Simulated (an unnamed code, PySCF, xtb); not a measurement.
Reaction R1 + R2 → P1, each structure at its B3LYP-D3(BJ)/def2-TZVP stationary point, reached from a drawn start (curvature not checked).
R1: H6OSi2 (SMILES [SiH3]O[SiH3]), charge 0, multiplicity 1.
P1, H8O2Si2 (SMILES O.[SiH3]O[SiH3]) (charge 0, multiplicity 1):
```json
[
 {"atom": "O", "x (Å)": "-0.1408", "y (Å)": "-0.0631", "z (Å)": "0.2275"},
 {"atom": "Si", "x (Å)": "1.4595", "y (Å)": "-0.0056", "z (Å)": "0.6416"},
 {"atom": "H", "x (Å)": "1.5689", "y (Å)": "0.1729", "z (Å)": "2.1088"},
 {"atom": "H", "x (Å)": "2.1116", "y (Å)": "-1.2652", "z (Å)": "0.2359"},
 {"atom": "H", "x (Å)": "2.0861", "y (Å)": "1.1427", "z (Å)": "-0.0455"},
 {"atom": "Si", "x (Å)": "-1.6385", "y (Å)": "0.0119", "z (Å)": "0.9140"},
 {"atom": "H", "x (Å)": "-2.5398", "y (Å)": "-0.8637", "z (Å)": "0.1380"},
 {"atom": "H", "x (Å)": "-1.5683", "y (Å)": "-0.4415", "z (Å)": "2.3217"},
 {"atom": "H", "x (Å)": "-2.1341", "y (Å)": "1.4057", "z (Å)": "0.8687"},
 {"atom": "H", "x (Å)": "-0.0230", "y (Å)": "-0.3271", "z (Å)": "-1.7956"},
 {"atom": "O", "x (Å)": "0.3733", "y (Å)": "-0.3452", "z (Å)": "-2.6769"},
 {"atom": "H", "x (Å)": "0.4452", "y (Å)": "0.5783", "z (Å)": "-2.9381"}
]
```
R2: H2O (SMILES O), charge 0, multiplicity 1.

```
level                                                                 reaction energy (kcal/mol)  minus MP2/CBS(aug-cc-pV(T+d)Z, aug-cc-pV(Q+d)Z) + ΔCCSD(T)/aug-cc-pV(T+d)Z
--------------------------------------------------------------------  --------------------------  --------------------------------------------------------------------------
GFN1-xTB                                                                                   -1.29                                                                        1.69
HF/aug-cc-pV(Q+d)Z                                                                          0.28                                                                        3.26
SVWN5/def2-TZVPPD                                                                          -5.44                                                                       -2.47
BLYP-D3(BJ)/def2-TZVPPD                                                                    -3.37                                                                       -0.39
revPBE/def2-TZVPPD                                                                         -0.44                                                                        2.54
revPBE-D4/def2-TZVPPD                                                                      -2.89                                                                        0.08
r2SCAN-D3(BJ)/def2-TZVPPD                                                                  -3.28                                                                       -0.31
B3LYP-D3(BJ)/def2-TZVPPD                                                                   -3.33                                                                       -0.36
B3LYP-D4/def2-TZVPPD                                                                       -3.01                                                                       -0.04
PBE0-D4/def2-TZVPPD                                                                        -3.05                                                                       -0.07
BHLYP/def2-TZVPPD                                                                          -1.58                                                                        1.40
BHLYP-D3(BJ)/def2-TZVPPD                                                                   -3.15                                                                       -0.17
BHLYP-D4/def2-TZVPPD                                                                       -2.92                                                                        0.06
CAM-B3LYP/def2-TZVPPD                                                                      -2.10                                                                        0.88
MP2/aug-cc-pV(D+d)Z                                                                        -4.50                                                                       -1.53
MP2/aug-cc-pV(Q+d)Z                                                                        -3.01                                                                       -0.03
MP2/CBS(aug-cc-pV(T+d)Z, aug-cc-pV(Q+d)Z)                                                  -2.86                                                                        0.12
CCSD/aug-cc-pV(D+d)Z                                                                       -4.14                                                                       -1.17
CCSD/aug-cc-pV(T+d)Z                                                                       -2.85                                                                        0.13
MP2/CBS(aug-cc-pV(T+d)Z, aug-cc-pV(Q+d)Z) + ΔCCSD(T)/aug-cc-pV(T+d)Z                       -2.98                                                                        0.00
```

 The comparison column counts from a level with limits of its own.

P less R. No zero-point or thermal terms. One arrangement of each flexible species, with no search for the lowest. No counterpoise correction.

Correlated levels freeze the cores. CBS: X⁻³ extrapolation of the correlation energy, Hartree–Fock from the larger set.

Codes used: unnamed code (Gaussian orbitals); PySCF for the D3/D4 terms; xtb for the GFN methods. No computed number here is a measurement.

The unnamed code is a first-principles code.
